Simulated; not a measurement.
Q: Spin polarisation of the 3d9 shell in the copper ion Cu2+. Start: [Ar] 3d(up 4.5, down 4.5); electrons of 3d are moved from spin down to spin up, other shells keep equal spins. Method: scalar-relativistic Kohn-Sham, PBE, spin-polarised, spherical densities, finite nucleus; Fermi nuclear charge, rms radius of each element as measured or else 0.836 A^(1/3) + 0.57 fm; computed with a radial shooting solver on a logarithmic mesh with Libxc functionals. Estimate the energy gained and the exchange splitting at a moment of 1 Bohr magnetons.

A: At moment 1 the spin-polarisation energy is -0.262 eV and the 3d exchange splitting 1.048 eV, that is 1.048 eV per Bohr magneton; E = -I m^2/4 would give I = 1.048 eV.

Timing: of two timed runs behind this, the shorter took 0.13 s of wall time and the longer 0.14 s, on one thread (processor not recorded).
